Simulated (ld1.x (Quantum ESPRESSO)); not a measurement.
Cf: excitation energies, all-electron against PAW

```json
{
  "Element": "Cf (Z = 98)",
  "Generator": "ld1.x (Quantum ESPRESSO) 7.5",
  "Type": "PAW",
  "Functional": "PBE",
  "Relativity": "scalar-relativistic",
  "Frozen core": "[Xe] 4f14 5d10",
  "Valence charge": "20",
  "Reference configuration": "5f10 6s2 6p6 6d0 7s1.5 7p0.5",
  "Partial waves": "6s (bound): rcut 1.65, rcutus 1.95 bohr; 7s (bound): rcut 1.65, rcutus 1.95 bohr; 6p (bound): rcut 2.15, rcutus 3.00 bohr; 7p (bound): rcut 2.15, rcutus 3.00 bohr; 6d (bound, empty): rcut 2.80, rcutus 3.90 bohr; 6d channel at 3.5 Ry: rcut 2.80, rcutus 3.90 bohr; 5f (bound): rcut 1.30, rcutus 1.50 bohr; 5f channel at 3.05 Ry: rcut 1.30, rcutus 1.50 bohr",
  "Local potential": "all-electron potential smoothed inside 1.15 bohr (lloc = -1)",
  "Core correction": "Bessel-smoothed model core inside 0.85 bohr",
  "Augmentation charge": "BESSEL, radius 1.10 bohr"
}
```

Energies are relative to the spin-unpolarised reference configuration 5f10 6s2 6p6 6d0 7s1.5 7p0.5; without spin polarisation the order of configurations can differ from experiment. Not all tests gave a result: 2 of 7 tests not solved or not reliable. Left out of the table: 5f9 6s2 6p6 6d1 7s1 7p0 (solver errors, printed error -4.2 eV); 5f8 6s2 6p6 6d0 7s0 7p0 (solver errors, printed error -2366 eV). The frozen-core shift is the all-electron ΔE with the core orbitals held at their reference shape minus the fully relaxed ΔE.

Its overlap operator is not positive definite in a basis up to 400 Ry (lowest eigenvalue s -0.24, p -0.85, f -0.20), so the file is unfit for use: the generalised eigenproblem breaks down once the basis is large enough, and its test numbers describe a broken file.

```json
{"valence configuration": "5f10 6s2 6p6 6d0 7s2 7p0", "charge": "0", "ΔE all-electron (eV)": "-1.587", "error AE − PS (meV)": "-8.6", "frozen-core shift (meV)": "-1.7"}
{"valence configuration": "5f10 6s2 6p6 6d0 7s1 7p0", "charge": "+1", "ΔE all-electron (eV)": "5.006", "error AE − PS (meV)": "-14", "frozen-core shift (meV)": "+4.3"}
{"valence configuration": "5f10 6s2 6p6 6d0 7s0 7p0", "charge": "+2", "ΔE all-electron (eV)": "17.335", "error AE − PS (meV)": "-18", "frozen-core shift (meV)": "+14"}
{"valence configuration": "5f10 6s1 6p6 6d0 7s2 7p0", "charge": "+1", "ΔE all-electron (eV)": "60.287", "error AE − PS (meV)": "-167", "frozen-core shift (meV)": "+79"}
{"valence configuration": "5f10 6s2 6p6 6d0 7s0 7p2", "charge": "0", "ΔE all-electron (eV)": "5.215", "error AE − PS (meV)": "+126", "frozen-core shift (meV)": "+5.2"}
```

Levels in the configuration 5f10 6s2 6p6 6d0 7s0 7p0:

| level | all-electron (eV) | pseudo (eV) |
| --- | --- | --- |
| 5f | -18.333 | -18.298 |
| 6s | -70.682 | -70.664 |
| 6p | -38.450 | -38.357 |

These tests converged, but a pseudo level misses the all-electron one widely, so the file describes the atom poorly there or has found another state: 5f10 6s2 6p6 6d0 7s0 7p2: 6p by 3.1 eV. A variational frozen-core shift is positive and of second order in the change. This column holds negative values, so the frozen-core run of ld1.x carries numerical noise or an error of first order here, and the column gives no more than the rough size of the effect.

The ghost test of this file was not conclusive.

Run time: the calculation behind this needed 7.8 s (wall time) on one thread (processor not recorded).
